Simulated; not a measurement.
Consider the substitution at a C–I bond: `IC1=CC1` + NH₃ → `NC1=CC1` + HI.

Calculated with an electronic-structure code (gas phase, PBE0-D4/def2-TZVP geometries, no zero-point term in ΔE). CCSD(T)/CBS adds triple-zeta CCSD(T) − MP2 to the extrapolated MP2 energy (def2 sets, frozen cores). This one scheme is used for every species. Elements past krypton have def2 core potentials. For I outer-core shells are correlated without core-valence functions, which leaves a few kJ/mol of doubt a bond. Each species was taken in one conformer, which may not be the lowest.

```tsv
species	CCSD(T)/CBS(def2) energy (Eh)
`IC1=CC1`	-413.29872
NH₃	-56.50880
`NC1=CC1`	-171.77017
HI	-298.03592
```

(1) Work out ΔE.

Largest T1 diagnostic among the species: 0.011.

Answers

(1) ΔE = (-171.77017) + (-298.03592) − (-413.29872) − (-56.50880) = 0.00143 Eh = +0.04 eV.

From PBE to PBE0 (25 % exact exchange), in def2-TZVPP and without D4, ΔE moves by −0.04 eV. At CCSD(T), def2-SVP lies −0.32 eV from the extrapolated value and def2-TZVPP −0.04 eV. In def2-TZVPP, CCSD(T) changes the Hartree–Fock value by +0.22 eV (the triples alone add +0.04 eV) and MP2 changes it by +0.29 eV.

Wall-clock times of runs on species here (2 to 9 atoms): PBE0-D4/def2-TZVPP single point (4 runs), 0.35 to 3.4 s each; PBE0-D4/def2-TZVP vibrational analysis (4 runs), 3.6 s to 2.1 min each. They ran on 2 threads of various AMD EPYC and Arm Neoverse processors (where recorded). Some hosts were shared, and the program was a development build.
